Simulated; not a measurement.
Reactions of BH7SSi2 (`[SiH3][SiH2]BS`).

Gas-phase electronic energies from the program, PBE0-D4/def2-TZVP geometries. CCSD(T)/CBS is the MP2 limit (def2-TZVPP, def2-QZVPP) plus CCSD(T) − MP2 in def2-TZVPP, frozen cores. This one scheme is used for every species, atoms too. Functionals use def2-TZVPP. Open shells (•) are unrestricted, without spin–orbit coupling. Spin–orbit coupling would lower the free atoms: a little for B, S, Si. Elements past krypton have def2 core potentials. For Se, Te outer-core shells are correlated without core-valence functions, so the limit isn't a true one: a few kJ/mol of doubt a bond, and 10 to 20 or more in all where bonds break to atoms. Scalar relativity is left out up to krypton. Each species was taken in one conformer, which may not be the lowest.

```csv
reaction,PBE-D4 (kJ/mol),B2PLYP (kJ/mol),CCSD(T)/CBS(def2) (kJ/mol)
`[SiH3][SiH2]BS` + H₂Se → `SB[SiH2][SeH]` + SiH₄,-43,-55,-56
`[SiH3][SiH2]BS` + `O[SiH2]F` → `F[SiH2]OBS` + `[SiH3][SiH3]`,-105,-124,-117
`[SiH3][SiH2]BS` + H–F → `FB[SiH2][SiH3]` + H₂S,-19,-34,-23
`[SiH3][SiH2]BS` + CH₄ → `C[SiH2]BS` + SiH₄,31,15,17
`[SiH3][SiH2]BS` → B• + 7 H• + S• + 2 Si•,3338,3289,3333
`[SiH3][SiH2]BS` + NH₃ → `NB[SiH2][SiH3]` + H₂S,-34,-42,-37
`[SiH3][SiH2]BS` → `[BH]S`• + `[SiH2][SiH3]`•,362,356,375
`[SiH3][SiH2]BS` + H₂Te → `[SiH3][SiH2][TeH]` + `BS`,-57,-66,-69
`[SiH3][SiH2]BS` + `O=C(O)O` → `O=C(O)O[SiH2][SiH3]` + `BS`,-60,-85,-82
`[SiH3][SiH2]BS` + CH₄ → `CBS` + `[SiH3][SiH3]`,5,-6,-2
```

Largest T1 diagnostic: 0.018, for `[BH]S`•.

Wall-clock times of runs on species here (2 to 12 atoms): PBE-D4/def2-TZVPP single point (22 runs), 0.2 to 4.3 s each on 2 to 4 threads, plus one NVIDIA H100 GPU for one of the runs; PBE0-D4/def2-TZVP vibrational analysis (18 runs), 1.2 s to 3.1 min each on 2 to 4 threads. They ran on various AMD EPYC, Arm Neoverse and Intel Xeon processors (where recorded). Some hosts and some GPUs were shared with other jobs. The program was a development build.
